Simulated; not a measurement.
Saddle point of C₂H₈AlN, closed shell (C₂H₈AlN ([CH3][CH2][AlH][NH2]) → AlNH₂ ([NH][AlH]) + C₂H₆ (CC); bonds formed: C2–H5; bonds broken: Al1–C2, N4–H5), PBE0-D4/def2-TZVP structure:

```tsv
atom	x (Å)	y (Å)	z (Å)
Al1	-1.2802	-0.7116	0.6275
C2	0.1378	0.7860	-0.0226
C3	1.5260	0.1646	0.0859
N4	-1.7710	-0.8970	-0.9744
H5	-0.7014	0.1211	-0.7936
H6	-1.1746	-0.9551	2.1851
H7	0.1248	1.6052	-0.7482
H8	-0.1520	1.2915	0.9154
H9	2.2978	0.9070	0.3044
H10	1.7914	-0.3347	-0.8482
H11	1.5806	-0.5907	0.8777
H12	-2.3794	-1.3862	-1.6090
```

Energies are electronic, without zero-point energy. Barriers and step energies count from the start structure reached by relaxing down the imaginary mode; all methods use the PBE0-D4 structures, on which another method's saddle can fall below an end. Program: an electronic-structure code. Basis: def2-TZVPP, with def2-QZVPP for the basis limit. Cores are frozen in the correlated methods. B3LYP uses VWN-RPA correlation. Extrapolation: Hartree–Fock as exp(−7.88 √X), correlation as X^−2.97.

| method | barrier (eV) | step energy (eV) |
| --- | --- | --- |
| SPW92 | ? | 2.488 |
| PBE-D4 | 2.796 | 2.351 |
| BLYP-D4 | 2.916 | 2.233 |
| r2SCAN-D4 | 2.971 | 2.509 |
| B97M-V | 3.164 | 2.537 |
| PBE0-D4 | 3.066 | 2.586 |
| B3LYP-D4 | 3.128 | 2.445 |
| r2SCAN0-D4 | 3.162 | 2.666 |
| BHLYP-D4 | ? | 2.687 |
| CAM-B3LYP-D4 | 3.238 | 2.582 |
| wB97X-V | ? | 2.648 |
| wB97M-V | 3.195 | 2.570 |
| B2PLYP | 3.143 | 2.440 |
| PBE-QIDH | 3.190 | 2.647 |
| RPA on PBE | 3.142 | 2.397 |
| HF | 3.955 | 2.862 |
| MP2 | 3.081 | 2.459 |
| CCSD | 3.339 | 2.586 |
| CCSD(T) | 3.183 | 2.484 |

Q: Fill in the withheld barriers. (An estimate is asked for; the value comes from the calculation.)

A: Computed: wB97X-V 3.264; BHLYP-D4 3.437; SPW92 2.608 eV. Each is the energy of the saddle less that of the start structure, by the same method.

For comparison, the barrier by CCSD(T) at an estimated basis limit (MP2 extrapolated from triple and quadruple zeta, plus CCSD(T) − MP2 in triple zeta) is 3.146 eV.

T1 diagnostic: at most 0.021.

Labels in which every atom is bracketed show which atoms are joined, not bond orders.

For scale, one of the runs: CCSD(T)/def2-TZVPP, 247 basis functions, launched by `dft run in.yaml --threads 4 --pin off --events-out ev --progress --plain --max-ram 9574MiB`. Time: 28 s of wall clock on 4 CPU threads of an AMD EPYC 9R45; the host was shared. Peak host memory: 5 GiB.
